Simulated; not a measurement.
The numbers below are computed, except where a source is named.
Charge is removed step by step from the 3s level of Th, starting from [Rn] 6d2 7s2. Code: a radial shooting solver on a logarithmic mesh with Libxc functionals. Model: scalar-relativistic Kohn-Sham, PBE, spin-unpolarised, spherical densities, point nucleus.

| removed (e) | E - E(0) (eV) | eigenvalue (eV) | E minus straight line (eV) |
|---|---|---|---|
| 0 | 0.000 | -5115.2 | 0.000 |
| 0.25 | 1279.2 | -5136.5 | -8.077 |
| 0.5 | 2563.8 | -5158.0 | -10.800 |
| 0.75 | 3853.7 | -5179.6 | -8.122 |
| 1 | 5149.1 | -5201.4 | 0.000 |

Removing the whole electron costs 5149.1 eV by Delta-SCF, against 5115.2 eV from minus the eigenvalue at the starting occupation. Slater's transition state (half an electron removed) gives 5158.0 eV. Integrating minus the eigenvalue over the occupation (Janak's theorem) gives 5158.1 eV. In this scalar-relativistic scheme the density is built from large components alone, so the theorem holds only approximately. The mean slope of the eigenvalue, de/dn, is 86.2 eV per electron.

Time and hardware: 5 timed runs behind this took 0.18 to 0.19 s of wall time each (median 0.18 s), on one thread (processor not recorded).
